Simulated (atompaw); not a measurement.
# Scattering properties, PAW (atompaw) potential for C

```json
{
 "Element": "C (Z = 6)",
 "Generator": "atompaw 4.2.0.5",
 "Type": "PAW",
 "Functional": "PBEsol",
 "Relativity": "scalar-relativistic",
 "Frozen core": "[He]",
 "Valence charge": "4",
 "Reference configuration": "2s2 2p0 (charge +2)",
 "Partial waves": "2s (bound): rc 2.40 bohr; 2s channel at -2.4 Ry: rc 2.40 bohr; 2p (bound, empty): rc 2.40 bohr; 2p channel at -1.15 Ry: rc 2.40 bohr; 3d channel at 0.5 Ry: rc 2.40 bohr; 3d channel at 2.25 Ry: rc 2.40 bohr",
 "Local potential": "bessel scheme, radius 2.05 bohr",
 "Core correction": "smooth core density matched at 1.75 bohr",
 "Augmentation charge": "gaussian compensation charge, radius 1.62 bohr; PAW radius 2.40 bohr; waves and projectors: custom rrkj gramschmidtortho"
}
```

The phase is arctan(r·u′/u) with u = r·R(r), unwrapped; energies in Ry, scanned from -5 to 5 Ry. A pole is an energy at which the radial function vanishes at the test radius. The pseudo phase is shifted by a multiple of π to meet the all-electron one at the reference energy, and phase errors are pseudo minus all-electron; the curves can meet again beyond the range given. Levels narrower than the energy grid can be missing from the lists of poles.

**Question.** For each channel, where are the poles, and over which energies does the pseudopotential scatter like the atom?

**Answer.**

```tsv
channel	radius (bohr)	reference energy (Ry)	poles, all-electron	poles, pseudo	unbroken range about the reference energy with phases within 0.05 rad	phase error 1 Ry above the reference energy (rad)
s	2.40	-2.95	-2.62, 4.04	-2.62, 2.66	below -0.2	-0.000
p	2.40	-2.32	-2.02, 3.53	-2.02, 3.57	the whole range	-0.000
d	2.40	0.50	1.70	1.70	the whole range	-0.000
```

Phases in the p channel:

| E (Ry) | all-electron | pseudo |
| --- | --- | --- |
| -5.00 | 1.336 | 1.335 |
| -4.76 | 1.325 | 1.325 |
| -4.52 | 1.313 | 1.312 |
| -4.28 | 1.298 | 1.297 |
| -4.04 | 1.280 | 1.279 |
| -3.80 | 1.256 | 1.256 |
| -3.56 | 1.225 | 1.224 |
| -3.32 | 1.179 | 1.179 |
| -3.08 | 1.102 | 1.102 |
| -2.84 | 0.939 | 0.938 |
| -2.60 | 0.377 | 0.377 |
| -2.36 | -1.032 | -1.032 |
| -2.12 | -1.490 | -1.490 |
| -1.88 | -1.642 | -1.642 |
| -1.64 | -1.726 | -1.726 |
| -1.40 | -1.787 | -1.787 |
| -1.16 | -1.843 | -1.843 |
| -0.92 | -1.901 | -1.901 |
| -0.68 | -1.969 | -1.969 |
| -0.44 | -2.058 | -2.058 |
| -0.20 | -2.182 | -2.183 |
| 0.04 | -2.375 | -2.378 |
| 0.28 | -2.691 | -2.698 |
| 0.52 | -3.165 | -3.178 |
| 0.76 | -3.665 | -3.678 |
| 1.00 | -4.014 | -4.025 |
| 1.24 | -4.226 | -4.234 |
| 1.48 | -4.359 | -4.364 |
| 1.72 | -4.448 | -4.452 |
| 1.96 | -4.512 | -4.515 |
| 2.20 | -4.561 | -4.563 |
| 2.44 | -4.599 | -4.600 |
| 2.68 | -4.630 | -4.631 |
| 2.92 | -4.657 | -4.657 |
| 3.16 | -4.681 | -4.679 |
| 3.40 | -4.701 | -4.699 |
| 3.64 | -4.721 | -4.718 |
| 3.88 | -4.739 | -4.734 |
| 4.12 | -4.757 | -4.750 |
| 4.36 | -4.774 | -4.766 |
| 4.60 | -4.792 | -4.781 |
| 4.84 | -4.811 | -4.797 |

Cost: the atompaw run behind this took 0.55 s on one thread (processor not recorded).
